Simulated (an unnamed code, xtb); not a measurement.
Isomers of CFNSi in order of energy

3 gas-phase structures of CFNSi, found in a search over its isomers (lower ones may exist). Each was relaxed with GFN2-xTB:

A. `N#C[Si]F`, a singlet
B. `N#C[Si]F`, a triplet
C. a singlet given by its coordinates

C (Å):

```xyz
4

C     0.6287   -0.0710    1.8991
F     0.1362   -2.0627   -1.0186
N     0.5988   -0.4077    0.7747
Si    0.6956   -0.5380   -0.9660
```

Close contacts (Å): C1–N3 1.17, F2–Si4 1.62, N3–Si4 1.75.

Question: Make a reasoned guess at their ranking by r2SCAN-D4/def2-SVP single-point energy.

Answer: Calculated order at r2SCAN-D4/def2-SVP: C (0.0), A (2.1), B (38.0) kcal/mol.

Energies above the lowest of each column, in kcal/mol; the last columns are at PBE0-D4/def2-TZVP geometries (a dash: not run or not comparable):

| structure | GFN2-xTB | HF/STO-3G | r2SCAN-D4/def2-SVP | PBE0-D4/def2-TZVP | CCSD(T)/def2-TZVPP |
| --- | --- | --- | --- | --- | --- |
| C | 0.2 | 0.0 | 0.0 | 0.0 | 0.0 |
| A | 0.0 | 1.5 | 2.1 | 3.3 | 2.6 |
| B | – | 39.9 | 38.0 | 43.6 | 49.7 |

Every level run on C puts it lowest or level with the lowest. GFN2-xTB has no spin polarisation and isn't compared across spin states. Open shells are spin-unrestricted, some with notable spin contamination.

Programs: unnamed code, xtb 6.7.1.

Wall times with 4 atoms in the input: unnamed code (15 runs), 0.08 to 28 s each. They ran on 2 threads of Arm Neoverse V2. Each time covers all that its run computed. The hosts were shared, so the times are rough. The unnamed code was a development build.
